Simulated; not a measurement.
Dispersion coefficients C6 (hartree bohr^6) between ground-configuration atoms and ions, from the Casimir-Polder integral (3/pi) of alpha_A(iw) alpha_B(iw). All-electron calculation, non-relativistic Kohn-Sham, LB94 model potential, spin-unpolarised, spherical densities, point nucleus. Program: a radial shooting solver on a logarithmic mesh with Libxc functionals. Response by self-consistent Sternheimer equations with the Hartree and adiabatic LDA kernel. For heavy and open-shell atoms this level of theory can miss by tens of per cent.

\begin{tabular}{lrrrrr}
C6 & Tb2+ & Lr & Mo+ & Co & Tc+ \\ \hline
Tb2+ & 45.06 &  &  &  &  \\
Lr & 253.0 & 3023 &  &  &  \\
Mo+ & 68.39 & 496.2 & 113.5 &  &  \\
Co & 95.49 & 924.7 & 175.6 & 303.9 &  \\
Tc+ & 87.48 & 747.9 & 153.2 & 252.5 & 214.3 \\
\end{tabular}

Static polarisabilities (bohr^3): Tb2+ ([Xe] 4f9) 7.452, Lr ([Rn] 5f14 7s2 7p1) 173.6, Mo+ ([Kr] 4d5) 17.82, Co ([Ar] 3d7 4s2) 40.60, Tc+ ([Kr] 4d5 5s1) 31.02. The combination rule 2 Ca Cb / ((alpha_b/alpha_a) Ca + (alpha_a/alpha_b) Cb) gives 484.6 for Mo+-Lr, against 496.2 from the integral.

Timing: 5 timed runs behind this took 0.37 to 1.3 s of wall time each (median 0.55 s), on one thread (processor not recorded).
